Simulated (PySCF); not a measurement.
PySCF was given this input:
```python
from pyscf import gto, scf, dft

mol = gto.M(
    atom='''
C     1.458544   -0.060430    0.176637
C     0.330577    0.061365   -0.215420
C    -1.073881    0.003498    0.009463
H    -1.816243   -1.540831   -1.377811
H    -1.411847   -0.290028    1.015138
H    -1.434533    1.032095   -0.155048
''',
    basis='6-31g',
    charge=1,
    spin=0,
    verbose=4,
)

mf = dft.RKS(mol)
mf.xc = 'camb3lyp'
mf.kernel()
```

The cation is CH3-C≡C+ with one methyl C-H bond (C3-H4) stretched to twice its length. It is run as a restricted closed-shell singlet, which may not be the ground state at this geometry.

### Question
What HOMO-LUMO gap does CAMB3LYP/6-31G (PySCF) give?

### Answer
3.75 eV

### Question
Estimate the HOMO energy that CAMB3LYP/6-31G returns for this input.

### Answer
-15.91 eV

### Question
Give the Mulliken (on the basis functions themselves) charges in atom order at the level CAMB3LYP/6-31G.

### Answer
C1 0.20, C2 0.12, C3 -0.33, H4 0.40, H5 0.32, H6 0.29

### Question
Give the total energy at the level CAMB3LYP/6-31G.

### Answer
-115.2524 Eh

### Question
Predict the nuclear repulsion energy from CAMB3LYP/6-31G.

### Answer
51.6612 Eh

### Question
What number of basis functions does CAMB3LYP/6-31G give?

### Answer
33
